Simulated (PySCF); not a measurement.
C2H3O2 (SMILES [CH2]C(=O)O), doublet, at a GFN2-xTB geometry; HF/6-31G, IEF-PCM(water) in PySCF.

A correct input:

Input for PySCF:
```python
from pyscf import gto, scf, solvent

mol = gto.M(
    atom='''
C     0.047659    0.082433   -0.051182
O     0.272140    1.158506   -0.578460
O    -1.156745   -0.201742    0.493676
H    -1.749413    0.557359    0.387736
C     0.980188   -0.988971    0.064329
H     0.690192   -1.902860    0.547326
H     1.968976   -0.869389   -0.335668
''',
    basis='6-31g',
    charge=0,
    spin=1,
    verbose=4,
)

mf = scf.UHF(mol)
mf = mf.PCM()
mf.with_solvent.method = 'IEF-PCM'
mf.with_solvent.eps = 78.3553
mf.kernel()
```

It converges to -227.09292 Eh.

Edit:
```diff
 mf = mf.PCM()
-mf.with_solvent.method = 'IEF-PCM'
+mf.with_solvent.method = 'IEFPCM-SMD'
 mf.with_solvent.eps = 78.3553
```

Problem. Predict the outcome of the edited job.

Solution. The model's name is misspelt. The program stops before any SCF cycle: `RuntimeError: Unknown implicit solvent model: IEFPCM-SMD`.

Edit:
```diff
 mf.with_solvent.method = 'IEF-PCM'
-mf.with_solvent.eps = 78.3553
+mf.with_solvent.eps = 1.78
 mf.kernel()
```

Problem. What does the program do after this edit?

Solution. The optical dielectric constant of water was typed for the static one. The run ends without an error, but with the wrong result: -227.08410 Eh against -227.09292 Eh for the correct input (5.53 kcal/mol). Signs: <S^2> 0.84 in place of 0.82.

Edit:
```diff
 mf = scf.UHF(mol)
-mf = mf.PCM()
-mf.with_solvent.method = 'IEF-PCM'
-mf.with_solvent.eps = 78.3553
+mf.PCM()
 mf.kernel()
```

Problem. What does the program do after this edit?

Solution. mf.PCM() returns a new object, which wasn't kept. The run ends without an error, but with the wrong result: -227.07953 Eh against -227.09292 Eh for the correct input (8.40 kcal/mol). Signs: <S^2> 0.85 in place of 0.82.
